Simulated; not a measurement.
Trial structure: AlGaBr2, start arrangement: cis-bent.

```xyz
4

Al    -1.0505     0.0000    -1.2162
Ga    -1.0505     0.0000     1.2137
Br     1.0462     0.0000    -2.4212
Br     1.0549     0.0000     2.4238
```
Charge 0, spin multiplicity 1.

### Question
Where does a relaxation with B3LYP (VWN5)-D3(BJ)/def2-TZVP, restricted as run take it?

### Answer
After 14 energy evaluations the energy has fallen by 26.8 kcal/mol and it ends as a complex of AlBr + BrGa (closest contact Al1···Ga2 3.3 Å). Against the start: No longer counted as bonds: Al1–Ga2 (2.43 → 3.28 Å). The end point (Cs): not proven a minimum (small imaginary modes left: 16i cm⁻¹).

Final geometry:
```xyz
4

Al    -0.6566     0.0000    -1.1670
Ga    -1.5038     0.0000     2.0015
Br     1.2031     0.0000    -2.5471
Br     0.9574     0.0000     1.7126
```

Another start of this set ends 7.03 kcal/mol lower at this level ([Al]1<-[Br][Ga]<-[Br]1; C2v). Bonds are judged by distance (1.2 times the sum of covalent radii, 1.32 for bridging hydrogen, 1.5 where pieces are held stiffly; atoms across a flat four-ring of two O, N, S or halogen bridges, and doubly bridged s-block atoms, are not joined).
